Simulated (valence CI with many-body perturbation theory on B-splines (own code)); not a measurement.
# Lr⁷¹⁺: key properties

Calculated by valence CI with perturbative core correlation (CI+MBPT): four valence electrons over a frozen Dirac-Fock core [Ar] 3d10, a basis of 11 s, 11 p, 9 d, 7 f, 5 g, 2 h, 1 i functions for each j, with the one-electron correlation potential Σ1 (screened to all orders), the two-electron term Σ2, the three-electron term Σ3, Breit, model QED; selected single and double excitations, second order for the rest (own B-spline code, finite nucleus).

No measured spectrum was set against this ion. As an estimate, large intervals hold to a few tenths of a per cent, small ones and those within an open d or f shell to about a per cent.

Levels are named by their leading jj configuration (3d3/2^4 stands for four electrons in 3d with j = 3/2), which in mixed levels can hold well under half, so a name can repeat and another be missing.

Rates and lifetimes use the calculated energies. Strong lines usually hold to 10 to 20 %, long lifetimes can be off by a factor of two.

**Question.** What is the ground level?

**Answer.** (4s^2 4p1/2^2) J=0, composition 68 % 4s²4p² ³P + 32 % 4s²4p² ¹S.

**Question.** What is the ionisation energy?

**Answer.** 5925.8 eV; NIST lists 5920 ± 60 eV (theoretical).

**Question.** Name the longest-lived excited levels whose lifetime is computed, and their main decay.

**Answer.** (4s^2 4p1/2 4p3/2) J=2 at 42.95 Ry lives 5.37 ns, mostly by E2 to (4s^2 4p1/2^2) J=0; (4s^2 4p1/2 4p3/2) J=1 at 42.48 Ry lives 909 ps, mostly by M1 to (4s^2 4p1/2^2) J=0.

**Question.** How well does LS coupling describe the low levels?

**Answer.** Among the lowest 20 levels the leading LS term, summed over configurations, holds 54 % on average. For single configurations the figures are 53 % in LS and 99 % in jj coupling. Terms mix most in the J = 2 level at 85.19 Ry, where the leading one holds 26 %.

**Question.** Where does the other parity begin?

**Answer.** At (4s 4p1/2^2 4p3/2) J=2, 55.88 Ry.

**Question.** What are the static dipole polarisabilities of the lowest levels?

**Answer.** (4s^2 4p1/2^2) J=0 0.00362 bohr³, of which the core gives 0.000403.

Cost: the calculation behind this needed 3.2 min (wall time) on one thread of Arm Neoverse V2. The host was shared with other jobs, which can slow a run.
